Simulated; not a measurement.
Consider the ligand exchange at a Zn–O bond: `[ZnH][O][GeH3]` + `C[SiH2]O` → `C[SiH2][O][ZnH]` + `[OH][GeH3]`.

Gas-phase electronic energies from the program, PBE0-D4/def2-TZVP geometries. CCSD(T)/CBS adds triple-zeta CCSD(T) − MP2 to the extrapolated MP2 energy (def2 sets, frozen cores). This one scheme is used for every species. DFT in def2-TZVPP. For Ge outer-core shells are correlated without core-valence functions, which leaves a few kJ/mol of doubt a bond. Scalar relativity is left out up to krypton. Each species was taken in one conformer, which may not be the lowest.

| level | ΔE (kJ/mol) |
| --- | --- |
| PBE-QIDH | -12.4 |
| r2SCANh | -12.3 |

Q: What does CCSD(T)/CBS give? (Best estimate.)

A: the program gave: -12.5 kJ/mol. The listed levels differ from it by 0.1, 0.2 kJ/mol.

Largest T1 diagnostic among the species: 0.016.

Leaving LDA and LC-ωPBE aside and taking each functional with its dispersion term where it has one, the values, not all of them listed here, spread over 3.0 kJ/mol, from BHLYP-D4 to PBE-D4.

Wall-clock times of runs on species here: PBE0-D4/def2-TZVP vibrational analysis (4 runs), 11 s to 2.3 min each. They ran on 2 to 4 threads of various AMD EPYC and Intel Xeon processors (where recorded), plus one NVIDIA H100 GPU for one of the runs. Some shared hosts and GPUs; development build.
